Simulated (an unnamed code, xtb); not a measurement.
One start, two levels: C4H6S (intended: SMILES CC1=C[C@H]1S), torsions set: H6-C1-C2-C4 = 120 deg, C2-C4-S5-H11 = 120 deg.

```xyz
11

C     -0.1036     0.4005    -1.6612
C     -0.2377    -0.1652    -0.2904
C     -0.5729    -1.2648     0.5975
C     -0.1336    -0.0348     1.0982
S      1.5840    -0.0811     1.6805
H      0.6230    -0.2050    -2.2411
H      0.2569     1.4476    -1.5954
H     -1.0900     0.3801    -2.1686
H     -0.9114    -2.2829     0.7537
H     -0.9027     0.5997     1.5847
H      1.4879     1.2060     2.2421
```
Charge 0, spin multiplicity 1.

With GFN2-xTB as run in xtb the first stationary point (minimum) lies 122.5 kJ/mol below the start; the intended bonds are there; point group C1.

**Question.** What does PBE-D3(BJ)/def2-TZVP, restricted as run in the unnamed code give from the same start?

**Answer.** The same connectivity: the first stationary point (minimum) lies 112.9 kJ/mol below the start; the intended bonds are there; point group C1.
Bonds (Å): C1–C2 1.469, C1–H6 1.098, C1–H7 1.102, C1–H8 1.102, C2–C3 1.304, C2–C4 1.499, C3–C4 1.493, C3–H9 1.085, C4–S5 1.831, C4–H10 1.097, S5–H11 1.355; angles (°): C2–C1–H6 112.0, C2–C1–H7 109.5, C2–C1–H8 110.6, H6–C1–H7 108.8, H6–C1–H8 108.9, H7–C1–H8 106.8, C1–C2–C3 153.2, C1–C2–C4 142.7, C3–C2–C4 63.9, C2–C3–C4 64.4, C2–C3–H9 150.6, C4–C3–H9 144.8, C2–C4–C3 51.7, C2–C4–S5 120.8 (the first ones only). PBE-D3(BJ): Another start of this set ends 104.6 kJ/mol lower at this level (C=C/C=C/S; C1). Bonds are judged by distance (1.2 times the sum of covalent radii, 1.32 for bridging hydrogen, 1.5 where pieces are held stiffly; atoms across a flat four-ring of two O, N, S or halogen bridges, and doubly bridged s-block atoms, are not joined).
